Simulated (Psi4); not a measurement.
A dimer, C2H6 ··· F2 (SMILES CC and FF); the first 8 atoms form monomer A.

```
10

C      0.7550     0.0822    -0.0748
C     -0.7550    -0.0822     0.0748
H      1.2369    -0.8696    -0.3065
H      1.0007     0.7800    -0.8777
H      1.2054     0.4647     0.8433
H     -1.2054    -0.4646    -0.8434
H     -1.0007    -0.7801     0.8777
H     -1.2369     0.8696     0.3066
F      1.1081    -1.6722     2.9841
F      1.2528    -2.7095     2.0604
```

Q: What interaction energy does SAPT0/jun-cc-pVDZ, frozen core (Psi4 1.11) give, and which attractive term is the largest?

A: Total -0.47 kJ/mol: electrostatics -0.71, exchange 2.32, induction -0.08, dispersion -2.00. The most attractive term is dispersion.
